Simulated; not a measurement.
Results of a calculation; reference values are marked as such.
Problem. Level of theory: Dirac Kohn-Sham, PBEsol, spin-unpolarised, spherical densities, point nucleus; open shells fill j = l - 1/2 first (a radial shooting solver on a logarithmic mesh with Libxc functionals). Each species is in its NIST ground configuration. Rank Po, Te, S, O, Se by radius at which the density is 0.001 e/bohr^3 (bohr), largest first.

Solution. Po 4.69, Te 4.60, Se 4.27, S 4.08, O 3.28.

Timing: 10 timed runs behind this took 0.04 to 0.18 s of wall time each (median 0.1 s), on one thread (processor not recorded).
